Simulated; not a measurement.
Values are calculated unless marked as measured or tabulated.
Correlation energies from several functionals, in hartree. Species: Cm+ [Rn] 5f7 7s2; Ra [Rn] 7s2; Sb3+ [Kr] 4d10 5s2. Level of theory: non-relativistic Kohn-Sham, exchange-only B88, spin-polarised, spherical densities, point nucleus (a radial shooting solver on a logarithmic mesh with Libxc functionals). Every spin shell is full or empty, so the densities are truly spherical. Functionals are evaluated on that one density, not self-consistently.

functional      Cm+       Ra     Sb3+
PW92        -10.088  -9.1803  -4.7267
VWN5        -10.128  -9.2162  -4.7474
PZ          -10.093  -9.1915  -4.7256
Wigner      -5.0560  -4.7320  -2.5870
Chachiyo    -9.9769  -9.0830  -4.6665
PBEsol      -6.7076  -6.0688  -2.9660
LYP         -5.1876  -4.7543  -2.4950
TPSS        -6.0072  -5.4228  -2.6239
revTPSS     -6.0547  -5.4709  -2.6534
B95         -7.5183  -6.7556  -3.2226
Tao-Mo      -5.8937  -5.3055  -2.5352

Cost: 3 timed runs behind this needed 0.24 to 0.35 s of wall time each, on one thread of Intel Xeon Platinum 8375C. The hosts were shared with other jobs, which can slow a run.
